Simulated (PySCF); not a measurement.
A GIAO shielding run with PySCF 2.14.0 with density-fitted response routines (density fitting, scalar relativity only through the core potential, gas phase) on SMILES [CH2]=[Nb]([CH2][SiH3])([CH2][SiH3])[CH2][SiH3], C₄H₁₇NbSi₃:

```
$ OMP_NUM_THREADS=1 python probes_run.py task.json out

{"job": {"kind": "nmr", "xc": "B3LYP", "basis": {"default": "pcSseg-1", "Nb": "def2-TZVP"}, "pop": false}, "charge": 0, "multiplicity": 1}
Nb     0.062327    -0.454868     0.540012
C     -0.157244    -0.277035     2.412509
H     -0.716652    -0.594829     3.299247
H      0.638170     0.477106     2.606515
C      2.164928    -0.600487     0.164143
Si     3.148497     0.991977     0.267448
H      2.567636    -1.305937     0.915824
H      2.294249    -1.043939    -0.842468
H      2.815210     1.891109    -0.879919
H      2.832733     1.720371     1.537800
H      4.627164     0.747369     0.246685
C     -0.366542     1.511200    -0.166523
Si    -2.160996     1.571024     0.392900
H      0.178375     2.358493     0.279131
H     -0.259819     1.540136    -1.266813
H     -2.611613     0.147170     0.619652
H     -2.307652     2.314302     1.675509
H     -3.087097     2.128073    -0.642146
C     -0.987714    -2.024093    -0.474652
Si    -1.547524    -1.589575    -2.209928
H     -0.290860    -2.885579    -0.518291
H     -1.859912    -2.322841     0.137837
H     -2.530203    -0.460777    -2.174801
H     -0.369977    -1.137317    -3.019846
H     -2.185416    -2.737294    -2.929216
```

Hardware: 1 thread of an Arm Neoverse N1, shared host.

Problem. How large is the calculation?

Solution. 96 electrons, 265 basis functions and 1492 auxiliary functions.

Problem. How long does it take, and how much memory does it need?

Solution. 2.4 min of wall time, with 22 SCF cycles and 5 response iterations; peak memory 1.5 GiB. Times on a shared host scatter by some tens of per cent.

Problem. And these other runs on the same molecule and hardware: GIAO shielding at PBE0/pcSseg-1 (def2-TZVP on Nb)?

Solution. PBE0/pcSseg-1 (def2-TZVP on Nb): 265 functions, 3.1 min.
